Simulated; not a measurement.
`BB[SiH2]C` + `[OH][AlH2]` → `BB[O][AlH2]` + `C[SiH3]` at 600 K and 1 bar (cleavage of the B–Si bond).

Gas-phase electronic energies from the program, PBE0-D4/def2-TZVP geometries. CBS: MP2 limit from def2 TZ/QZ plus the TZ coupled-cluster correction, frozen cores. This one scheme is used for every species. One conformer a species, not always the lowest.

```tsv
species	CCSD(T)/CBS energy (Eh)	H − E (kJ/mol)	S (J/(mol·K))
`BB[SiH2]C`	-381.47767	291.0	455.8
`[OH][AlH2]`	-319.03157	103.2	300.4
`BB[O][AlH2]`	-369.81813	189.7	422.5
`C[SiH3]`	-330.73916	199.7	315.0
```

H − E and S are ideal-gas, rigid-rotor, harmonic terms from PBE0-D4/def2-TZVP, for one conformer and one mirror image of each species. 1 Eh = 2625.50 kJ/mol, R = 8.31446 J/(mol·K).

Question: By hand: ΔE, ΔH, ΔS and ΔG.

Answer: ΔE = (-369.81813) + (-330.73916) − (-381.47767) − (-319.03157) = -0.04805 Eh = -126.2 kJ/mol. Δ(H − E) = 189.7 + 199.7 − 291.0 − 103.2 = -4.8, so ΔH = -131.0 kJ/mol. ΔS = 422.5 + 315.0 − 455.8 − 300.4 = -18.7 J/(mol·K). ΔG = -131.0 − 600 × (-18.7)/1000 = -119.8 kJ/mol.

Question: By hand: the equilibrium constant, and the temperature at which ΔG would vanish if ΔH and ΔS stayed fixed.

Answer: log₁₀ K = −ΔG/(RT ln 10) = 10.4. ΔG = 0 at ΔH/ΔS = 7005 K, far beyond where these terms or the molecules hold.

ΔH outweighs TΔS. A doubt of 5 kJ/mol in ΔE shifts log₁₀ K by 0.4 here. Other conformers and mirror images would add mixing entropy, several J/(mol·K) or more a flexible species. Modes under 60 cm⁻¹, often nearly free rotors, make the harmonic entropy too high. These are equilibria of isolated gas molecules and say nothing of rates. Largest T1 diagnostic: 0.014 (customary marks: 0.02 for closed shells, 0.045 for open ones).

Wall times of runs on species here (5 to 12 atoms): PBE0-D4/def2-TZVP relaxation (4 runs), 2.9 s to 1.8 min each; PBE0-D4/def2-TZVP vibrational analysis (4 runs), 18 s to 3.5 min each. They ran on 2 to 4 threads of Arm Neoverse V1 or Arm Neoverse V2 (where recorded). Some hosts were shared, so the times are rough. The program was a development build.
